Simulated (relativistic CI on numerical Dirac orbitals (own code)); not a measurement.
**Energy levels of Ds LXXXV**

Calculated at this level of theory: Dirac-Coulomb-Breit CI, KLI orbitals optimised for each configuration, model QED, unscaled Slater integrals (own radial code, finite nucleus).

Configurations in the expansion (outside the closed core [Ne]): 3s²3p⁶3d⁸, 3s²3p⁵3d⁹, 3s²3p⁴3d¹⁰, 3s3p⁶3d⁹, 3p⁶3d¹⁰, 3s3p⁵3d¹⁰, 3s²3p⁶3d⁷4s, 3s²3p⁶3d⁷4p, 3s²3p⁶3d⁷4d, 3s²3p⁴3d⁹4s, 3s²3p⁵3d⁸4s, 3s²3p⁶3d⁷4f, 3s²3p⁶3d⁶4s², 3s²3p⁴3d⁹4p, 3s²3p⁵3d⁸4p, 3s²3p⁴3d⁹4d, 3s²3p⁶3d⁶4s4p, 3s3p⁵3d⁹4s, 3s²3p⁶3d⁶4s4d, 3s²3p⁵3d⁸4d, 3s²3p⁶3d⁷5s, 3s²3p⁶3d⁶4p², 3s²3p⁵3d⁷4s², 3s²3p⁵3d⁸4f, 3s²3p⁶3d⁷5p, 3s3p⁵3d⁹4p, 3s²3p⁶3d⁶4p4d, 3s3p⁶3d⁸4s, 3s²3p⁵3d⁷4s4p, 3s²3p⁶3d⁷5d, 3s²3p⁶3d⁷5f, 3s3p⁵3d⁹4d, 3s²3p⁶3d⁷5g, 3s3p⁶3d⁸4p, 3s²3p⁴3d⁸4s², 3p⁶3d⁹4s. Levels of other configurations are missing.

The lowest level is 3s²3p⁶3d⁸ ³F4, with 82 % of that term; Hund's rules for 3s²3p⁶3d⁸ give ³F with J = 4, in agreement.

| No. | Configuration | Term | J | E (10³ cm⁻¹) | % | Landé g | Lifetime (s) | jj configuration (%) |
| --- | --- | --- | --- | --- | --- | --- | --- | --- |
| 1 | 3s²3p⁶3d⁸ | ³F | 4 | 0.0 | 82 | 1.177 |  | 3d5/2^4 (100) |
| 2 | 3s²3p⁶3d⁸ | ¹D | 2 | 131.2 | 48 | 1.167 | 5.78e+00 | 3d5/2^4 (100) |
| 3 | 3s²3p⁶3d⁸ | ¹S | 0 | 429.4 | 57 |  | 2.30e-02 | 3d5/2^4 (100) |
| 4 | 3s²3p⁶3d⁸ | ³F | 3 | 3539.4 | 100 | 1.054 | 1.01e-09 | 3d3/2^3 3d5/2^5 (100) |
| 5 | 3s²3p⁶3d⁸ | ³P | 2 | 3673.3 | 51 | 1.135 | 1.78e-09 | 3d3/2^3 3d5/2^5 (100) |
| 6 | 3s²3p⁶3d⁸ | ¹G | 4 | 3717.4 | 82 | 1.016 | 4.06e-09 | 3d3/2^3 3d5/2^5 (100) |
| 7 | 3s²3p⁶3d⁸ | ³P | 1 | 3759.3 | 100 | 1.475 | 1.36e-09 | 3d3/2^3 3d5/2^5 (100) |
| 8 | 3s²3p⁶3d⁸ | ³F | 2 | 7175.6 | 65 | 0.777 | 6.89e-10 | 3d3/2^2 3d5/2^6 (100) |
| 9 | 3s²3p⁶3d⁸ | ³P | 0 | 7518.4 | 57 |  | 6.31e-10 | 3d3/2^2 3d5/2^6 (100) |
| 10 | 3s²3p⁵3d⁹ | ³F° | 4 | 8583.2 | 100 | 1.221 | 3.54e-13 | 3p3/2^3 3d5/2^5 (100) |
| 11 | 3s²3p⁵3d⁹ | ¹D° | 2 | 8723.0 | 48 | 1.174 | 1.57e-13 | 3p3/2^3 3d5/2^5 (100) |
| 12 | 3s²3p⁵3d⁹ | ³D° | 3 | 8937.7 | 73 | 1.219 | 8.01e-14 | 3p3/2^3 3d5/2^5 (100) |
| 13 | 3s²3p⁵3d⁹ | ¹P° | 1 | 9094.3 | 58 | 1.088 | 1.10e-13 | 3p3/2^3 3d5/2^5 (100) |
| 14 | 3s²3p⁵3d⁹ | ³D° | 2 | 12321.1 | 54 | 1.043 | 1.18e-13 | 3p3/2^3 3d3/2^3 3d5/2^6 (100) |
| 15 | 3s²3p⁵3d⁹ | ³F° | 3 | 12440.7 | 54 | 1.029 | 1.18e-13 | 3p3/2^3 3d3/2^3 3d5/2^6 (100) |
| 16 | 3s²3p⁵3d⁹ | ³P° | 0 | 12442.6 | 100 |  | 1.24e-13 | 3p3/2^3 3d3/2^3 3d5/2^6 (100) |
| 17 | 3s²3p⁵3d⁹ | ³P° | 1 | 12446.0 | 51 | 1.020 | 1.15e-13 | 3p3/2^3 3d3/2^3 3d5/2^6 (100) |
| 18 | 3s²3p⁴3d¹⁰ | ³P | 2 | 17599.9 | 67 | 1.305 | 5.73e-14 | 3p3/2^2 (100) |
| 19 | 3s²3p⁴3d¹⁰ | ¹S | 0 | 17887.0 | 66 |  | 5.47e-14 | 3p3/2^2 (100) |
| 20 | 3s²3p⁵3d⁹ | ³P° | 2 | 28891.5 | 48 | 1.266 | 5.38e-15 | 3p1/2 3p3/2^4 3d5/2^5 (100) |
| 21 | 3s²3p⁵3d⁹ | ³F° | 3 | 28965.6 | 43 | 1.079 | 5.15e-15 | 3p1/2 3p3/2^4 3d5/2^5 (100) |
| 22 | 3s²3p⁶3d⁷4s | ⁵F | 5 | 32079.6 | 51 | 1.261 | 1.75e-11 | 3d5/2^3 4s (100) |
| 23 | 3s²3p⁶3d⁷4s | ³F | 4 | 32133.1 | 42 | 1.099 | 3.78e-12 | 3d5/2^3 4s (100) |
| 24 | 3s²3p⁵3d⁹ | ³F° | 2 | 32202.4 | 74 | 0.732 | 1.10e-14 | 3p1/2 3p3/2^4 3d3/2^3 3d5/2^6 (100) |
| 25 | 3s²3p⁶3d⁷4s | ³P | 2 | 32287.0 | 50 | 1.382 | 7.21e-12 | 3d5/2^3 4s (100) |
| 26 | 3s²3p⁶3d⁷4s | ¹P | 1 | 32308.3 | 32 | 0.976 | 4.54e-12 | 3d5/2^3 4s (100) |
| 27 | 3s²3p⁶3d⁷4s | ³D | 3 | 32383.1 | 47 | 1.314 | 4.17e-14 | 3d5/2^3 4s (88) |
| 28 | 3s²3p⁶3d⁷4s | ¹D | 2 | 32422.9 | 31 | 1.045 | 2.59e-13 | 3d5/2^3 4s (98) |
| 29 | 3s3p⁶3d⁹ | ³D | 3 | 32488.5 | 88 | 1.304 | 5.29e-15 | 3s 3d5/2^5 (88) |
| 30 | 3s3p⁶3d⁹ | ¹D | 2 | 32662.8 | 55 | 1.049 | 4.82e-15 | 3s 3d5/2^5 (97) |

Energies count from the lowest computed level; ° marks odd parity; lifetimes are radiative, by E1, M1, E2, M2 decay to levels of this space only. Filled j subshells are mostly left out of the jj labels.

The mean weight of the leading LS term, summed over parents, in these 30 levels is 63 %, and that of the leading jj configuration (from the same eigenvectors) 99 %, so jj coupling describes them better and the LS labels are nominal.

At this charge energies of transitions that change n are usually good to better than 1 %, and those within a shell (Δn = 0) to a few per cent.

LS names give the leading component of a level, which can be under half, so a name can repeat, a term be missing and a line seem to break the LS rules.

Time and hardware: the calculation behind this took 15 s of wall time on one thread (processor not recorded).
